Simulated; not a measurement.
Question: Neutral copernicium, [Rn] 5f14 6d10 7s2. Method: non-relativistic Kohn-Sham, exchange-only B88, spin-polarised, spherical densities, point nucleus; computed with a radial shooting solver on a logarithmic mesh with Libxc functionals. Every spin shell is full or empty, so the densities are truly spherical. Functionals are evaluated on that one density, not self-consistently. Rank these orbital-free kinetic functionals by their error against the exact value of the orbitals, and give that value: Thomas-Fermi, von Weizsacker, TF + vW/9, TF + vW/5, LC94, revAPBEK, Perdew 92, Thakkar, Pearson, LKT, PG1, DePristo-Kress, Ernzerhof.

Answer: Exact: 40937.9 hartree. From best to worst, with 100 (|E| - |E exact|)/|E exact| (equal figures are ties): LC94 +0.04, revAPBEK +0.17, DePristo-Kress -0.20, Ernzerhof -0.45, Perdew 92 -0.61, TF + vW/9 -0.62, Pearson -0.74, Thakkar -0.86, TF + vW/5 +2.19, Thomas-Fermi -4.13, PG1 +10.90, LKT +14.03, von Weizsacker -68.40.

Timing: the run behind this needed 0.53 s of wall time on one thread (processor not recorded).
